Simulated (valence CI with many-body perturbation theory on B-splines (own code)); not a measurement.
## Energy levels of Fr¹⁴⁺

Level of theory: relativistic CI+MBPT: five valence electrons over a frozen Dirac-Fock core [Xe] 4f14, radial functions for each j: 7 s, 7 p, 8 d, 6 f, 4 g, 1 h, with the one-electron correlation potential Σ1 (screened to all orders), the two-electron term Σ2, the three-electron term Σ3, Breit, model QED; selected single and double excitations, second order for the rest (own B-spline code, finite nucleus).

No measured levels were compared; by estimate terms of the open shell hold to 2 to 4 % of their energy, and close levels can change places. Among the levels kept, up to 310 cm⁻¹ of a level comes from second order outside the variational space, and about a tenth of that is noise between levels of different J, which matters for small intervals. The list stops below the first excitations out of the core. Only levels of the ground parity were solved; by the run's estimate the other parity begins above the list, which can be wrong where configurations are misplaced.

Levels 1 to 37 of 37, with energies above the lowest level, (5d3/2^4 5d5/2) J=5/2. "Leading %" is the weight of the configuration and term that name the level; weights of strongly mixed levels are sums over their largest components and can fall short. In the jj column 3d3/2^4 stands for four electrons in 3d with j = 3/2. Lifetimes count E1, E2, E3, M1 and M2 decay at the calculated energies, and are blank where another channel may lead or the interval is too uncertain; long ones can be off by a factor of two.

```tsv
No.	Configuration	Term	J	E (eV)	Leading %	Lifetime	Leading jj
1	5d⁵	⁴P	5/2	0.000	30		5d3/2^4 5d5/2 (80 %)
2	5d⁵	⁶S	5/2	4.047	36	749 μs	5d3/2^3 5d5/2^2 (71 %)
3	5d⁵	⁴G	7/2	6.268	39	1.22 ms	5d3/2^3 5d5/2^2 (97 %)
4	5d⁵	⁴D	3/2	6.484	43	419 μs	5d3/2^3 5d5/2^2 (96 %)
5	5d⁵	⁴G	11/2	6.758	44		5d3/2^3 5d5/2^2 (95 %)
6	5d⁵	⁴G	9/2	7.343	43	88.2 ms	5d3/2^3 5d5/2^2 (89 %)
7	5d⁵	⁴D	5/2	7.642	37	2.18 ms	5d3/2^3 5d5/2^2 (79 %)
8	5d⁵	⁴P	1/2	8.012	51	16.1 ms	5d3/2^3 5d5/2^2 (80 %)
9	5d⁵	²F	7/2	8.774	36	9.18 ms	5d3/2^3 5d5/2^2 (91 %)
10	5d⁵	²D	5/2	10.367	34	249 μs	5d3/2^2 5d5/2^3 (71 %)
11	5d⁵	²D	3/2	10.882	52	1.69 ms	5d3/2^3 5d5/2^2 (70 %)
12	5d⁵	⁴D	7/2	11.463	51	524 μs	5d3/2^2 5d5/2^3 (94 %)
13	5d⁵	²I	11/2	11.816	54	731 μs	5d3/2^2 5d5/2^3 (96 %)
14	5d⁵	⁴G	9/2	12.140	49	761 μs	5d3/2^2 5d5/2^3 (89 %)
15	5d⁵	⁴D	1/2	12.395	73	413 μs	5d3/2^2 5d5/2^3 (94 %)
16	5d⁵	⁴P	3/2	12.881	52	216 μs	5d3/2^2 5d5/2^3 (93 %)
17	5d⁵	²I	13/2	12.894	99	3.34 ms	5d3/2^2 5d5/2^3 (99 %)
18	5d⁵	²F	5/2	13.150	41	422 μs	5d3/2^2 5d5/2^3 (91 %)
19	5d⁵	²H	9/2	14.314	51	295 μs	5d3/2^2 5d5/2^3 (99 %)
20	5d⁵	²G	7/2	14.579	60	1.18 ms	5d3/2^2 5d5/2^3 (98 %)
21	5d⁵	⁴F	5/2	14.778	59	316 μs	5d3/2^2 5d5/2^3 (94 %)
22	5d⁵	²D	3/2	15.283	87	735 μs	5d3/2^2 5d5/2^3 (71 %)
23	5d⁵	²S	1/2	15.932	40	341 μs	5d3/2^2 5d5/2^3 (67 %)
24	5d⁵	²F	7/2	16.023	41	493 μs	5d3/2^2 5d5/2^3 (88 %)
25	5d⁵	²G	9/2	17.381	69	797 μs	5d3/2^2 5d5/2^3 (88 %)
26	5d⁵	⁴P	5/2	17.565	36	127 μs	5d3/2 5d5/2^4 (86 %)
27	5d⁵	⁴F	7/2	19.086	32	188 μs	5d3/2 5d5/2^4 (97 %)
28	5d⁵	²D	3/2	19.631	50	178 μs	5d3/2 5d5/2^4 (75 %)
29	5d⁵	²H	11/2	19.648	60	216 μs	5d3/2 5d5/2^4 (97 %)
30	5d⁵	²D	5/2	20.130	66	273 μs	5d3/2^2 5d5/2^3 (62 %)
31	5d⁵	²P	3/2	20.162	71	356 μs	5d3/2^2 5d5/2^3 (73 %)
32	5d⁵	²G	9/2	20.913	67	274 μs	5d3/2 5d5/2^4 (86 %)
33	5d⁵	²D	5/2	21.658	66	240 μs	5d3/2 5d5/2^4 (60 %)
34	5d⁵	²G	7/2	22.089	62	262 μs	5d3/2 5d5/2^4 (91 %)
35	5d⁵	²P	1/2	23.729	66	237 μs	5d3/2 5d5/2^4 (79 %)
36	5d⁵	²D	3/2	26.359	76	154 μs	5d3/2 5d5/2^4 (89 %)
37	5d⁵	²D	5/2	27.168	56	94.0 μs	5d5/2^5 (80 %)
```

Where two levels of one J and parity lie close, their mixing, g and order are uncertain.

The ionisation energy to 5d⁴ ³P0 of the next ion comes out as 294.12 eV (NIST: 293 ± 3 eV (theoretical)). All 37 levels together are meant to be complete up to 62.090 eV.

Run time: the run behind this took 9.7 min of wall time on one thread of Arm Neoverse V1. The host was shared with other jobs, which can slow a run.
